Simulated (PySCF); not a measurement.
# Rn(2+) (radon, charge +2) across methods

[Xe] 4f14 5d10 6s2 6p4, high-spin 3P determinant. Computed with PySCF 2.14 in aug-cc-pV5Z-PP with ECP60MDF, with a scalar-relativistic core potential.

```json
{"method": "PBE0", "E (hartree)": "-287.5498", "mean ε 6s β (eV)": "-41.078", "mean ε 6p α (eV)": "-27.111", "mean ε 6p β (eV)": "-25.450", "Σ⟨r²⟩ (bohr²)": "49.55", "⟨S²⟩": "2.003"}
{"method": "LDA", "E (hartree)": "-287.1904", "mean ε 6s β (eV)": "-40.055", "mean ε 6p α (eV)": "-25.824", "mean ε 6p β (eV)": "-24.410", "Σ⟨r²⟩ (bohr²)": "49.62", "⟨S²⟩": "2.001"}
{"method": "UHF", "E (hartree)": "-286.45668", "mean ε 6s β (eV)": "-44.231", "mean ε 6p α (eV)": "-30.392", "mean ε 6p β (eV)": "-28.165", "Σ⟨r²⟩ (bohr²)": "49.95", "⟨S²⟩": "2.009"}
{"method": "BP86", "E (hartree)": "-287.6985", "mean ε 6s β (eV)": "-39.742", "mean ε 6p α (eV)": "-25.797", "mean ε 6p β (eV)": "-24.352", "Σ⟨r²⟩ (bohr²)": "49.52", "⟨S²⟩": "2.002"}
{"method": "BLYP", "E (hartree)": "-287.5100", "mean ε 6s β (eV)": "-39.492", "mean ε 6p α (eV)": "-25.437", "mean ε 6p β (eV)": "-24.086", "Σ⟨r²⟩ (bohr²)": "49.73", "⟨S²⟩": "2.002"}
{"method": "PBE", "E (hartree)": "-287.5576", "mean ε 6s β (eV)": "-39.559", "mean ε 6p α (eV)": "-25.703", "mean ε 6p β (eV)": "-24.187", "Σ⟨r²⟩ (bohr²)": "49.59", "⟨S²⟩": "2.002"}
{"method": "M06", "E (hartree)": "-287.5504", "mean ε 6s β (eV)": "-40.956", "mean ε 6p α (eV)": "-26.557", "mean ε 6p β (eV)": "-24.992", "Σ⟨r²⟩ (bohr²)": "49.75", "⟨S²⟩": "2.001"}
```

Problem. Estimate the same row for r2SCAN.

Solution. E (hartree) = -287.6643; mean ε 6s β (eV) = -39.742; mean ε 6p α (eV) = -26.208; mean ε 6p β (eV) = -24.470; Σ⟨r²⟩ (bohr²) = 49.51; ⟨S²⟩ = 2.005.

Energies and moments cover only the electrons outside the core potential. Spin-orbit coupling is strong in this species (close to jj coupling), so the high-spin LS determinant is a model state, not a physical level.
